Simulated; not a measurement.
The gradient vanishes at this geometry of CoH3 (point group C2v). It was reached from a start meant as the trigonal planar trihydride; two H atoms paired up on the way, so it is a dihydrogen complex, HCo(H2).

```xyz
4

Co     0.4406    -0.0126     0.0017
H      2.0031    -0.0572     0.0078
H     -1.2103     0.4376    -0.0016
H     -1.2334    -0.3677    -0.0080
```
Charge 0, spin multiplicity 3.

Question: Minimum or saddle, according to B3LYP (VWN5)/def2-TZVP, unrestricted as run?

Answer: Minimum. Harmonic wavenumbers (cm⁻¹): 477, 548, 881, 1368, 1777, 3424. No other multiplicity that converged ends lower. At this point <S²> = 2.02.
